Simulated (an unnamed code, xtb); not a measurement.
# Relative energy of two structures of AlBBeH4Si

We compare X, a singlet given by its coordinates, with Y, a singlet given by its coordinates. Both are isolated molecules in the gas phase, relaxed with PBE0-D3(BJ)/def2-SVP.

X (Å):

```xyz
8

Al   -0.9014   -0.9853    0.2388
B    -0.7299    0.6522   -1.0854
Be    0.4356    1.1331    0.4351
Si    0.8214   -0.4702   -1.2361
H     1.8284   -0.6944   -2.3342
H    -1.3713    1.5346   -1.6056
H    -1.7046   -2.0176    1.1307
H     0.9422    1.9005    1.4145
```

Close contacts (Å): Al1–B2 2.11, Al1–Si4 2.33, B2–Be3 1.98, B2–Si4 1.92, Be3–Si4 2.35, Al1–H7 1.58, B2–H6 1.21, Be3–H8 1.34, Si4–H5 1.51.

Y (Å):

```xyz
8

Al   -1.4025    0.7323   -0.0479
B    -2.0385    2.0988   -1.6409
Be   -1.5956    2.2206    1.8860
Si   -2.1178    3.0408   -0.0967
H    -1.5592    2.6656    3.1523
H    -2.0659    1.6892   -2.7670
H    -1.0027   -0.7434   -0.4396
H    -1.1931    0.8016    1.6467
```

Close contacts (Å): Al1–B2 2.19, Al1–Be3 2.45, Al1–Si4 2.42, B2–Si4 1.81, Be3–Si4 2.21, Al1–H7 1.58, Al1–H8 1.71, B2–H6 1.20, Be3–H5 1.34, Be3–H8 1.49.

Question: Estimate E(Y) − E(X) at the level CCSD(T)/def2-TZVP.

Answer: Calculated at CCSD(T)/def2-TZVP: E(Y) − E(X) = −23.0 kJ/mol, so structure Y lies lower.

The same difference at several levels:

```tsv
level	geometry	E(Y) − E(X) (kJ/mol)	departure from the last row (kJ/mol)	job, with rough time for the two
PBE0-D3(BJ)/def2-SVP	PBE0-D3(BJ)/def2-SVP	−13.3	+9.7	optimisation, 49 s
HF/def2-TZVP	PBE0-D3(BJ)/def2-SVP	−14.9	+8.1	part of the CCSD(T) run
MP2/def2-TZVP	PBE0-D3(BJ)/def2-SVP	−27.1	−4.1	part of the CCSD(T) run
CCSD(T)/def2-TZVP	PBE0-D3(BJ)/def2-SVP	−23.0		single point, 43 s
```

The levels shown agree on the order. The largest departure from CCSD(T)/def2-TZVP is that of PBE0-D3(BJ)/def2-SVP, 9.7 kJ/mol. Levels run at GFN2-xTB geometries aren't shown.

With harmonic frequencies from PBE0-D3(BJ)/def2-SVP (ideal gas, rigid rotor, one conformer each, 298.15 K, 1 atm): on the last row, ΔE + ΔZPE = −21.5, ΔH = −21.3, ΔG = −22.8 kJ/mol.

The correlated steps freeze 11 core orbitals; the last core shell of Be is correlated, in a basis made for valence electrons. Mirror images aren't counted in ΔG. Programs: unnamed code; the last row on 1 thread of Arm Neoverse V2 on a shared host.

Run times (inputs of 8 atoms): on one thread of Arm Neoverse V2. The machines were shared with other jobs. The unnamed code was a development build.
